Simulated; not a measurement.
`CCNBN` + `C[BH][GeH3]` → `CBBN` + `CC[NH][GeH3]`  (redistribution)

Isolated molecules relaxed with PBE0-D4/def2-TZVP; ΔE leaves out vibrations. CCSD(T)/CBS is the MP2 limit (def2-TZVPP, def2-QZVPP) plus CCSD(T) − MP2 in def2-TZVPP, frozen cores. For Ge outer-core shells are correlated without core-valence functions, which leaves a few kJ/mol of doubt a bond. Scalar relativity is left out up to krypton. One conformer a species, not always the lowest.

```
       species  CCSD(T)/CBS(def2) energy (Eh)
       `CCNBN`                     -215.80492
 `C[BH][GeH3]`                    -2143.14307
        `CBBN`                     -146.57531
`CC[NH][GeH3]`                    -2212.32878
```

(1) Work out ΔE.

Largest T1 diagnostic among the species: 0.012.

Results:

(1) ΔE = (-146.57531) + (-2212.32878) − (-215.80492) − (-2143.14307) = 0.04390 Eh = +115.3 kJ/mol.

Wall-clock times of runs on species here: PBE0-D4/def2-TZVP vibrational analysis (3 runs), 75 s to 2.3 min each. They ran on 2 threads of AMD EPYC 7R13 or Arm Neoverse V2 (where recorded), plus one NVIDIA H100 GPU for one of the runs. Some shared hosts and GPUs; development build.
